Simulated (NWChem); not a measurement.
System: Ga2N2H8; SMILES of its parts [NH2][GaH2].[GaH2][NH2]

```xyz
12

Ga     0.0000    -1.4898     0.0000
Ga     0.0000     1.4898     0.0000
N      1.3912     0.0000     0.0000
H      2.0070     0.0000    -0.8234
H      2.0070     0.0000     0.8234
H      0.0000    -2.2059     1.4069
H      0.0000    -2.2059    -1.4069
N     -1.3912     0.0000     0.0000
H     -2.0070     0.0000    -0.8234
H     -2.0070     0.0000     0.8234
H      0.0000     2.2059     1.4069
H      0.0000     2.2059    -1.4069
```
Atoms are numbered in this order, from 1.

All runs: NWChem. Geometry: optimised at PBE-D3(BJ)/def2-SVP. Total energies compare along this basis series because the functional is fixed.

| level | basis functions | energy (Ha) | highest occupied level (eV) | orbital gap (eV) |
|---|---|---|---|---|
| TPSS/def2-SVP | 132 | -3963.5420 | -6.65 | 6.08 |
| TPSS/def2-SVPD | 180 | -3963.5532 | -6.71 | 5.93 |
| TPSS/def2-TZVP | 206 | -3964.1579 | -6.66 | 5.92 |
| TPSS/def2-TZVPP | 270 | -3964.1619 | -6.67 | 5.91 |
